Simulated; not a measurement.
`FC[SiH](F)Cl` → `FCF` + `[SiH]Cl`  (silylene formation by 1,1-elimination)

Isolated molecules relaxed with PBE0-D4/def2-TZVP; ΔE leaves out vibrations. CCSD(T)/CBS is the MP2 limit (def2-TZVPP, def2-QZVPP) plus CCSD(T) − MP2 in def2-TZVPP, frozen cores. This one scheme is used for every species. DFT in def2-TZVPP. Each species was taken in one conformer, which may not be the lowest.

`FC[SiH](F)Cl`:

Cartesian coordinates in Å:
```
F -0.184 1.603 -1.165
C -0.151 0.984 0.077
Si 0.165 -0.854 -0.134
F -1.075 -1.528 -0.864
Cl 0.332 -1.650 1.737
H -1.105 1.160 0.585
H 0.641 1.444 0.678
H 1.378 -1.159 -0.914
```

`FCF`:

Z-matrix (Å, degrees):
```
C
F 1 1.351
F 1 1.351 2 108.6
H 1 1.093 2 108.8 3 118.2
H 1 1.094 2 108.8 3 -118.2
```

`[SiH]Cl`:

Z-matrix (Å, degrees):
```
Si
Cl 1 2.077
H 1 1.529 2 94.7
```

(1) Is it downhill or uphill in electronic energy at CCSD(T)/CBS, and by how much? (Estimate.)

(2) What do these levels give: PBE0-D4, ωB97X-V, CCSD(T)/def2-TZVPP, SCS-MP2/def2-QZVPP, HF/CBS(def2), MP2/CBS(def2)? (Estimate.)

Largest T1 diagnostic among the species: 0.013.

Answers

(1) The calculation gave: Uphill: ΔE = +3.86 eV.

(2) The program gave: PBE0-D4 3.80, ωB97X-V 3.87, CCSD(T)/def2-TZVPP 3.73, SCS-MP2/def2-QZVPP 3.93, HF/CBS(def2) 3.68, MP2/CBS(def2) 4.11 eV.

The D4 term adds +0.14 eV with B3LYP and +0.07 eV with PBE0; it sums over pairs of atoms, weighted by their polarisabilities, and B3LYP, whose exchange is more repulsive, gets the larger term. From PBE to PBE0 (25 % exact exchange), in def2-TZVPP and without D4, ΔE moves by +0.17 eV.

B3LYP here is the variant with VWN-RPA as its local correlation; programs differ in this.

Wall-clock times of runs on species here (3 to 8 atoms): PBE0-D4/def2-TZVPP single point (3 runs), 0.45 to 2.4 s each on 2 to 4 threads; CCSD(T)/def2-TZVPP single point (3 runs), 2.2 to 90 s each on 2 to 4 threads; PBE0-D4/def2-TZVP vibrational analysis (2 runs), 7 to 11 s each on 2 threads; CCSD(T)/def2-QZVPP single point (2 runs), 16 to 17 s each on 2 threads. The processor was Arm Neoverse V1 (where recorded). Some hosts were shared, so the times are rough. The program was a development build.
